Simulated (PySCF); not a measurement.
# Computed structure and properties of Pb(CN)2

System: Pb(CN)2 (singlet); start: displaced along the imaginary mode (C2v). Method: PySCF 2.14.0, RKS r2SCAN, Pb def2-SVP with ECP60, C def2-SVP, N def2-SVP; non-relativistic Hamiltonian with scalar-relativistic core potentials where named; density fitting; no spin-orbit coupling.

Input of the relaxation:

```python
mol = gto.M(atom='''
Pb     0.01950    -0.01215     0.00000
C     -0.21220     0.13218     2.53512
N      0.03701    -0.02305     3.71126
C     -0.21220     0.13218    -2.53512
N      0.03701    -0.02305    -3.71126''',
    basis={'Pb': 'def2-SVP', 'C': 'def2-SVP', 'N': 'def2-SVP'},
    ecp={'Pb': 'def2-SVP'},
    charge=0, spin=0)
mf = dft.RKS(mol, xc='R2SCAN')
mf.grids.atom_grid = (50, 194)
mf = mf.density_fit()  # fitting sets: Pb def2-universal-JKFIT, C def2-universal-JKFIT, N def2-universal-JKFIT
mf.conv_tol = 1e-08; mf.max_cycle = 55
mf.kernel(dm0)  # dm0: converged density of the start geometry
# quasi-Newton relaxation in Cartesian coordinates to a largest gradient under 0.00045 Eh/bohr, steps kept in the point group
```

Run from Python with OMP_NUM_THREADS=2; the lines above give its settings. Where DIIS fails, smearing, a level shift and second-order steps follow.
It took 51 s on 2 threads of Arm Neoverse V2 (shared host), from the converged density of the start.

Course of the relaxation:

```json
{"step": "0", "energy above end (eV)": "1.9436", "largest force component within the symmetry (eV/Å)": "3.680"}
{"step": "1", "energy above end (eV)": "1.6824", "largest force component within the symmetry (eV/Å)": "4.591"}
{"step": "2", "energy above end (eV)": "1.2597", "largest force component within the symmetry (eV/Å)": "1.454"}
{"step": "3", "energy above end (eV)": "0.8601", "largest force component within the symmetry (eV/Å)": "1.364"}
{"step": "4", "energy above end (eV)": "0.5231", "largest force component within the symmetry (eV/Å)": "2.072"}
{"step": "5", "energy above end (eV)": "0.3259", "largest force component within the symmetry (eV/Å)": "0.909"}
{"step": "6", "energy above end (eV)": "0.2602", "largest force component within the symmetry (eV/Å)": "1.046"}
{"step": "7", "energy above end (eV)": "0.2168", "largest force component within the symmetry (eV/Å)": "1.446"}
{"step": "17", "energy above end (eV)": "0.0102", "largest force component within the symmetry (eV/Å)": "0.453"}
{"step": "18", "energy above end (eV)": "0.0037", "largest force component within the symmetry (eV/Å)": "0.249"}
{"step": "19", "energy above end (eV)": "0.0012", "largest force component within the symmetry (eV/Å)": "0.088"}
{"step": "20", "energy above end (eV)": "0.0005", "largest force component within the symmetry (eV/Å)": "0.189"}
{"step": "21", "energy above end (eV)": "0.0001", "largest force component within the symmetry (eV/Å)": "0.097"}
{"step": "22", "energy above end (eV)": "0.0000", "largest force component within the symmetry (eV/Å)": "0.002"}
```
(The steps between are left out.)

Relaxed geometry (C2v):

```xyz
5

Pb    1.2598   -0.7847    0.0000
C    -0.0967    0.0603    1.6382
N    -0.6986    0.4351    2.5683
C    -0.0967    0.0603   -1.6382
N    -0.6986    0.4351   -2.5683
```

| contact | Å |
| --- | --- |
| Pb1–C2 (CN) | 2.289 |
| Pb1–C4 (CN) | 2.289 |

On the finer grid (75, 302):

- HOMO: -7.92 eV
- LUMO: -4.73 eV
- Dipole about the centre of mass: 6.55 D
- Set of Mulliken populations of Pb1 outside the core potential: s 3.88, p 7.22, d 10.07
- D3(BJ) dispersion energy (not in the energies): -0.035 eV

```tsv
atom	Mulliken (e)	Löwdin (e)	spin (e)
Pb1	0.83	0.62	0.00
C2	-0.34	-0.25	0.00
N3	-0.07	-0.06	0.00
C4	-0.34	-0.25	0.00
N5	-0.07	-0.06	0.00
```

No frequency check is given here. The steps kept the symmetry C2v of the start, so a lower state may lie off it.

Taking off one CN (charge -1, singlet; the rest: singlet) in vacuum, both parts rigid, costs 8.04 eV; the small basis without counterpoise inflates it. Most of it is the attraction of opposite charges; other ways to part are cheaper, and one spin state was tried for the rest.

Rigid scan of CN along the line from its metal, all other atoms held (where the atom bridges, its other bond changes as well):

(distance to C2 (Å), energy (eV)): (1.99, 0.685), (2.09, 0.266), (2.19, 0.059), (2.29, 0.000), (2.39, 0.045), (2.49, 0.161), (2.69, 0.514), (2.99, 1.151), (3.39, 1.943), (3.89, 2.690)

One start shape was tried, so this needn't be the lowest isomer.
